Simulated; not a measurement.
`C#C[SiH2]P` + H–F → `C#C[SiH2]F` + PH₃ at 500 K and 1 bar (cleavage of the Si–P bond).

Program: an electronic-structure code. Geometries: PBE0-D4/def2-TZVP. ΔE: electronic, gas phase. CCSD(T)/CBS is the MP2 limit (def2-TZVPP, def2-QZVPP) plus CCSD(T) − MP2 in def2-TZVPP, frozen cores. This one scheme is used for every species. One conformer a species, not always the lowest.

```json
{"species": "`C#C[SiH2]P`", "CCSD(T)/CBS energy (Eh)": "-709.06864", "H − E (kJ/mol)": "185.0", "S (J/(mol·K))": "391.8"}
{"species": "H–F", "CCSD(T)/CBS energy (Eh)": "-100.39570", "H − E (kJ/mol)": "39.4", "S (J/(mol·K))": "188.7"}
{"species": "`C#C[SiH2]F`", "CCSD(T)/CBS energy (Eh)": "-466.78369", "H − E (kJ/mol)": "137.2", "S (J/(mol·K))": "346.0"}
{"species": "PH₃", "CCSD(T)/CBS energy (Eh)": "-342.72256", "H − E (kJ/mol)": "81.5", "S (J/(mol·K))": "231.4"}
```

H − E and S are ideal-gas, rigid-rotor, harmonic terms from PBE0-D4/def2-TZVP, for one conformer and one mirror image of each species. 1 Eh = 2625.50 kJ/mol, R = 8.31446 J/(mol·K).

Problem. By hand: ΔE, ΔH, ΔS and ΔG.

Solution. ΔE = (-466.78369) + (-342.72256) − (-709.06864) − (-100.39570) = -0.04191 Eh = -110.0 kJ/mol. Δ(H − E) = 137.2 + 81.5 − 185.0 − 39.4 = -5.7, so ΔH = -115.7 kJ/mol. ΔS = 346.0 + 231.4 − 391.8 − 188.7 = -3.1 J/(mol·K). ΔG = -115.7 − 500 × (-3.1)/1000 = -114.2 kJ/mol.

Problem. By hand: the equilibrium constant, and the temperature at which ΔG would vanish if ΔH and ΔS stayed fixed.

Solution. log₁₀ K = −ΔG/(RT ln 10) = 11.9. ΔG = 0 at ΔH/ΔS = 37323 K, far beyond where these terms or the molecules hold.

The number of gas molecules stays the same, so ΔS is small and ΔH decides. A doubt of 5 kJ/mol in ΔE shifts log₁₀ K by 0.5 here. Other conformers and mirror images would add mixing entropy, several J/(mol·K) or more a flexible species. These are equilibria of isolated gas molecules and say nothing of rates. Largest T1 diagnostic: 0.014 (customary marks: 0.02 for closed shells, 0.045 for open ones).

Wall times of runs on species here (2 to 9 atoms): PBE0-D4/def2-TZVPP single point (4 runs), 0.15 to 4.2 s each; PBE0-D4/def2-TZVP relaxation (4 runs), 0.76 to 33 s each; CCSD(T)/def2-TZVPP single point (4 runs), 0.25 to 85 s each; PBE0-D4/def2-TZVP vibrational analysis (4 runs), 1.2 s to 4.4 min each. They ran on 2 threads of Arm Neoverse V1 (where recorded). Some hosts were shared, so the times are rough. The program was a development build.
